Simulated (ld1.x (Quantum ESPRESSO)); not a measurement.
## Building the PAW potential for Hf (PBE, non-relativistic).

ld1.x (Quantum ESPRESSO) 7.5 was run on this input:

```
&input
   title='Hf', zed=72., rel=0, dft='PBE', iswitch=3,
   config='[Xe] 4f14 5d2 6s2 6p0',
   nld=4, rlderiv=3.15, eminld=-6.0, emaxld=5.0, deld=0.02
 /
 &inputp
   pseudotype=3, lpaw=.true., tm=.true., lloc=-2, rcloc=2.30,
   nlcc=.false.,
   which_augfun='BESSEL', rmatch_augfun=0.65,
   file_pseudopw='Hf.UPF', file_wfcaegen='ae.wfc', file_wfcncgen='nc.wfc', file_beta='beta', file_chi='chi', file_wfcusgen='us.wfc'
 /
8
5S  1  0   2.00   0.00  1.60  1.85  0.0
6S  2  0   2.00   0.00  1.60  1.85  0.0
5P  2  1   6.00   0.00  2.15  2.90  0.0
6P  3  1   0.00   0.00  2.15  2.90  0.0
5D  3  2   2.00   0.00  1.90  2.50  0.0
5D  3  2   0.00   0.10  1.90  2.50  0.0
4F  4  3  14.00   0.00  0.75  0.95  0.0
4F  4  3   0.00  -1.40  0.75  0.95  0.0
 &test
   configts(1)='4f14 5s2 5p6 5d2 6s2 6p0'
 /
```

Command:

```bash
ld1.x < Hf.in > Hf.out
```

The program printed (shortened: banner, matrices, multipoles, cross overlaps and the repeated all-electron block are left out):

```
Program LD1 v.7.5
     --------------------------- All-electron run ----------------------------

     Hf

     atomic number is 72.00
     dft =PBE   lsd =0 sic =0 latt =0  beta=0.20 tr2=1.0E-14
     Exchange-correlation= PBE
                           (   1   4   3   4   0   0   0)
     mesh =1271 r(mesh) =  99.31870 a.u. xmin = -7.00 dx = 0.01250
     1 Ry =  13.60569312 eV

     n l     nl                  e(Ry)          e(Ha)          e(eV)
     1 0     1S 1( 2.00)     -4424.7262     -2212.3631    -60201.4664
     2 0     2S 1( 2.00)      -722.4566      -361.2283     -9829.5230
     2 1     2P 1( 6.00)      -691.5654      -345.7827     -9409.2270
     3 0     3S 1( 2.00)      -163.1588       -81.5794     -2219.8882
     3 1     3P 1( 6.00)      -148.9482       -74.4741     -2026.5431
     4 0     4S 1( 2.00)       -31.8480       -15.9240      -433.3145
     4 1     4P 1( 6.00)       -25.9903       -12.9952      -353.6162
     3 2     3D 1(10.00)      -122.4663       -61.2331     -1666.2386
     5 0     5S 1( 2.00)        -4.0902        -2.0451       -55.6498
     5 1     5P 1( 6.00)        -2.4816        -1.2408       -33.7642
     4 2     4D 1(10.00)       -15.3648        -7.6824      -209.0481
     4 3     4F 1(14.00)        -1.7254        -0.8627       -23.4752
     5 2     5D 1( 2.00)        -0.2733        -0.1367        -3.7189
     6 0     6S 1( 2.00)        -0.3226        -0.1613        -4.3892
     6 1     6P 1( 0.00)        -0.1104        -0.0552        -1.5016

     final scf error:  6.8E-15 reached in  27 iterations

     Etot =  -28649.953777 Ry,  -14324.976888 Ha, -389802.479074 eV

     Ekin =   28642.234959 Ry,   14321.117480 Ha,  389697.459214 eV
     Encl =  -68227.478287 Ry,  -34113.739144 Ha, -928282.132135 eV
     Eh   =   11521.431095 Ry,    5760.715548 Ha,  156757.055820 eV
     Exc  =    -586.141544 Ry,    -293.070772 Ha,   -7974.861973 eV

     normalization and overlap integrals

     s(1S/1S) =  1.000000  <r> =   0.0210  <r2> =    0.0006  r(max) =   0.0139
     s(2S/2S) =  1.000000  <r> =   0.0890  <r2> =    0.0093  r(max) =   0.0760
     s(2P/2P) =  1.000000  <r> =   0.0753  <r2> =    0.0069  r(max) =   0.0592
     s(3S/3S) =  1.000000  <r> =   0.2268  <r2> =    0.0586  r(max) =   0.2093
     s(3P/3P) =  1.000000  <r> =   0.2167  <r2> =    0.0543  r(max) =   0.1966
     s(4S/4S) =  1.000000  <r> =   0.5080  <r2> =    0.2910  r(max) =   0.4716
     s(4P/4P) =  1.000000  <r> =   0.5166  <r2> =    0.3033  r(max) =   0.4775
     s(3D/3D) =  1.000000  <r> =   0.1904  <r2> =    0.0424  r(max) =   0.1570
     s(5S/5S) =  1.000000  <r> =   1.2413  <r2> =    1.7336  r(max) =   1.1033
     s(5P/5P) =  1.000000  <r> =   1.3915  <r2> =    2.2014  r(max) =   1.2042
     s(4D/4D) =  1.000000  <r> =   0.5376  <r2> =    0.3349  r(max) =   0.4716
     s(4F/4F) =  1.000000  <r> =   0.6518  <r2> =    0.5432  r(max) =   0.4486
     s(5D/5D) =  1.000000  <r> =   2.3459  <r2> =    6.8134  r(max) =   1.6460
     s(6S/6S) =  1.000000  <r> =   3.7800  <r2> =   16.2810  r(max) =   3.1926
     s(6P/6P) =  1.000000  <r> =   5.1690  <r2> =   31.0290  r(max) =   4.1509

     ------------------------ End of All-electron run ------------------------

     --------------------- Generating PAW atomic setup --------------------

      Generating local potential from pseudized AE potential:
      Matching radius rcloc =   2.3000
      Enforcing V''(0)=0 (lloc=-2)

      Local pseudo, rcloc= 2.278 Estimated cut-off energy=     6.27 Ry

      Computing core charge for PAW:

       r > 0.34 : true rho core
       r < 0.34 : rho core = a sin(br)/r    a= 132.35  b=   5.99

      Integrated core pseudo-charge :  23.46
      Wfc-us  5S rcutus= 1.865  Estimated cut-off energy=    15.57 Ry
      Wfc-us  6S rcutus= 1.865  Estimated cut-off energy=    30.71 Ry
      Wfc-us  5P rcutus= 2.925  Estimated cut-off energy=    10.46 Ry
      Wfc-us  6P rcutus= 2.925  Estimated cut-off energy=     8.03 Ry
      Wfc-us  5D rcutus= 2.518  Estimated cut-off energy=    18.13 Ry
      Wfc-us  5D rcutus= 2.518  Estimated cut-off energy=    20.02 Ry
      Wfc-us  4F rcutus= 0.950  Estimated cut-off energy=   176.27 Ry
      Wfc-us  4F rcutus= 0.950  Estimated cut-off energy=   179.04 Ry

     Required augmentation: BESSEL   radius:    0.650000
     Suggested rho cutoff for augmentation: 362.91 Ry

     Estimated PAW energy =-1126.531287 Ryd

     ------------------- End of pseudopotential generation -------------------

     Computing logarithmic derivative in   3.13335
     Computing logarithmic derivative in   3.13335
     Computing the partial wave expansion
     R is outside the sphere for l=    0 j= 0.00
     R is outside the sphere for l=    0 j= 0.00
     R is outside the sphere for l=    1 j= 0.00
     R is outside the sphere for l=    1 j= 0.00
     R is outside the sphere for l=    2 j= 0.00
     R is outside the sphere for l=    2 j= 0.00
     R is outside the sphere for l=    3 j= 0.00
     R is outside the sphere for l=    3 j= 0.00

     ---------------------- Testing the pseudopotential ----------------------

     Hf

     atomic number is 72.00   valence charge is 26.00
     dft = SLA  PW   PBX  PBC   lsd =0 sic =0 latt =0  beta=0.20 tr2=1.0E-14
     mesh =1271 r(mesh) =  99.31870 xmin = -7.00 dx = 0.01250

     n l     nl             e AE (Ry)        e PS (Ry)    De AE-PS (Ry)
     4 3     4F   1(14.00)       -1.72539       -1.72539       -0.00000
     1 0     5S   1( 2.00)       -4.09018       -4.09019        0.00001
     2 1     5P   1( 6.00)       -2.48162       -2.48161       -0.00001
     3 2     5D   1( 2.00)       -0.27333       -0.27333       -0.00000
     2 0     6S   1( 2.00)       -0.32260       -0.32260        0.00000
     3 1     6P   1( 0.00)       -0.11037       -0.11037       -0.00000

     eps = 2.4E-15  iter =  8

     Etot =  -28649.953777 Ry,  -14324.976888 Ha, -389802.479074 eV
     Etotps = -1126.531202 Ry,    -563.265601 Ha,  -15327.237822 eV

     Ekin =    1101.472400 Ry,     550.736200 Ha,   14986.295463 eV
     Encl =   -2223.621110 Ry,   -1111.810555 Ha,  -30253.906446 eV
     Ehrt =     581.759046 Ry,     290.879523 Ha,    7915.235054 eV
     Ecxc =    -586.141538 Ry,    -293.070769 Ha,   -7974.861894 eV

     ---------------------- End of pseudopotential test ----------------------
```

Generation and configuration tests took about 2.1 s on one core of a shared server CPU.

Transferability test of the new file with ld1.x, input:

```
&input
   title='Hf', zed=72., rel=0, dft='PBE', iswitch=2,
   config='[Xe] 4f14 5d2 6s2 6p0'
 /
 &test
   file_pseudo='Hf.UPF', nconf=8,
   configts(1)='4f14 5s2 5p6 5d2 6s2 6p0',
   configts(2)='4f14 5s2 5p6 5d2 6s1 6p0',
   configts(3)='4f14 5s2 5p6 5d2 6s0 6p0',
   configts(4)='4f14 5s2 5p6 5d1 6s0 6p0',
   configts(5)='4f13 5s2 5p6 5d3 6s2 6p0',
   configts(6)='4f13 5s2 5p6 5d3 6s1 6p0',
   configts(7)='4f14 5s2 5p5 5d2 6s2 6p0',
   configts(8)='4f14 5s2 5p6 5d1 6s2 6p1'
 /
```

```bash
ld1.x < Hf.test.in > Hf.test.out
```

Pseudopotential blocks of its output, shortened (energy terms left out; the distinct warnings before each block abridged to one line each):

```
     ---------------------- Testing the pseudopotential ----------------------

     n l     nl             e AE (Ry)        e PS (Ry)    De AE-PS (Ry)
     4 3     4F   1(14.00)       -1.72539       -1.72539       -0.00000
     1 0     5S   1( 2.00)       -4.09018       -4.09019        0.00001
     2 1     5P   1( 6.00)       -2.48162       -2.48161       -0.00001
     3 2     5D   1( 2.00)       -0.27333       -0.27333       -0.00000
     2 0     6S   1( 2.00)       -0.32260       -0.32260        0.00000
     3 1     6P   1( 0.00)       -0.11037       -0.11037       -0.00000

     eps = 2.8E-16  iter =  6

     Etot =  -28649.953777 Ry,  -14324.976888 Ha, -389802.479074 eV
     Etotps = -1126.531202 Ry,    -563.265601 Ha,  -15327.237824 eV

     ---------------------- End of pseudopotential test ----------------------

          Warning: n=4, l=3 expected 0 nodes, found 1
     ---------------------- Testing the pseudopotential ----------------------

     n l     nl             e AE (Ry)        e PS (Ry)    De AE-PS (Ry)
     4 3     4F   1(14.00)       -2.21191       -2.21392        0.00201
     1 0     5S   1( 2.00)       -4.57660       -4.57115       -0.00546  !
     2 1     5P   1( 6.00)       -2.96829       -2.97232        0.00403
     3 2     5D   1( 2.00)       -0.73814       -0.73833        0.00020
     2 0     6S   1( 1.00)       -0.72303       -0.72217       -0.00085
     3 1     6P   1( 0.00)       -0.46047       -0.46049        0.00002

     eps = 2.6E-15  iter = 18

     Etot =  -28649.434825 Ry,  -14324.717413 Ha, -389795.418381 eV
     Etotps = -1126.012601 Ry,    -563.006300 Ha,  -15320.181895 eV
     dEtot_ae =       0.518951 Ry
     dEtot_ps =       0.518601 Ry,   Delta E=       0.000350 Ry

     ---------------------- End of pseudopotential test ----------------------

          Warning: n=2, l=1 expected 0 nodes, found 1
     ---------------------- Testing the pseudopotential ----------------------

     n l     nl             e AE (Ry)        e PS (Ry)    De AE-PS (Ry)
     4 3     4F   1(14.00)       -2.78115       -2.78667        0.00552  !
     1 0     5S   1( 2.00)       -5.14398       -5.13218       -0.01180  !
     2 1     5P   1( 6.00)       -3.53376       -3.54233        0.00857  !
     3 2     5D   1( 2.00)       -1.26974       -1.26957       -0.00017
     2 0     6S   1( 0.00)       -1.16627       -1.16373       -0.00254
     3 1     6P   1( 0.00)       -0.85488       -0.85392       -0.00096

     eps = 6.9E-15  iter = 23

     Etot =  -28648.493805 Ry,  -14324.246903 Ha, -389782.615153 eV
     Etotps = -1125.073256 Ry,    -562.536628 Ha,  -15307.401456 eV
     dEtot_ae =       1.459971 Ry
     dEtot_ps =       1.457946 Ry,   Delta E=       0.002025 Ry

     ---------------------- End of pseudopotential test ----------------------

          ---------------------- Testing the pseudopotential ----------------------

     n l     nl             e AE (Ry)        e PS (Ry)    De AE-PS (Ry)
     4 3     4F   1(14.00)       -3.70060       -3.71509        0.01450  !
     1 0     5S   1( 2.00)       -6.04422       -6.03678       -0.00743  !
     2 1     5P   1( 6.00)       -4.41494       -4.42429        0.00935  !
     3 2     5D   1( 1.00)       -2.05280       -2.05333        0.00052
     2 0     6S   1( 0.00)       -1.76369       -1.76206       -0.00162
     3 1     6P   1( 0.00)       -1.38496       -1.38054       -0.00442

     eps = 8.1E-15  iter = 26

     Etot =  -28646.840798 Ry,  -14323.420399 Ha, -389760.124846 eV
     Etotps = -1123.420116 Ry,    -561.710058 Ha,  -15284.909351 eV
     dEtot_ae =       3.112978 Ry
     dEtot_ps =       3.111085 Ry,   Delta E=       0.001893 Ry

     ---------------------- End of pseudopotential test ----------------------

          Warning: n=1, l=0 expected 0 nodes, found 1
     ---------------------- Testing the pseudopotential ----------------------

     n l     nl             e AE (Ry)        e PS (Ry)    De AE-PS (Ry)
     4 3     4F   1(13.00)       -2.35464       -2.46187        0.10723  !
     1 0     5S   1( 2.00)       -4.35190       -4.39786        0.04597  !
     2 1     5P   1( 6.00)       -2.69608       -2.68875       -0.00733  !
     3 2     5D   1( 3.00)       -0.35717       -0.35647       -0.00070
     2 0     6S   1( 2.00)       -0.33368       -0.33568        0.00200
     3 1     6P   1( 0.00)       -0.11026       -0.10807       -0.00219

     eps = 6.8E-15  iter = 33

     Etot =  -28648.232234 Ry,  -14324.116117 Ha, -389779.056289 eV
     Etotps = -1124.758981 Ry,    -562.379490 Ha,  -15303.125529 eV
     dEtot_ae =       1.721543 Ry
     dEtot_ps =       1.772221 Ry,   Delta E=      -0.050678 Ry

     ---------------------- End of pseudopotential test ----------------------

          ---------------------- Testing the pseudopotential ----------------------

     n l     nl             e AE (Ry)        e PS (Ry)    De AE-PS (Ry)
     4 3     4F   1(13.00)       -2.85474       -2.97019        0.11545  !
     1 0     5S   1( 2.00)       -4.85236       -4.88699        0.03463  !
     2 1     5P   1( 6.00)       -3.19700       -3.20249        0.00549  !
     3 2     5D   1( 3.00)       -0.84160       -0.84470        0.00311
     2 0     6S   1( 1.00)       -0.74900       -0.75080        0.00181
     3 1     6P   1( 0.00)       -0.47349       -0.47153       -0.00195

     eps = 8.6E-16  iter = 22

     Etot =  -28647.694856 Ry,  -14323.847428 Ha, -389771.744895 eV
     Etotps = -1124.219543 Ry,    -562.109771 Ha,  -15295.786105 eV
     dEtot_ae =       2.258921 Ry
     dEtot_ps =       2.311659 Ry,   Delta E=      -0.052738 Ry

     ---------------------- End of pseudopotential test ----------------------
```

The test run then stopped with an error in new_paw_hamiltonian: “negative rho”.
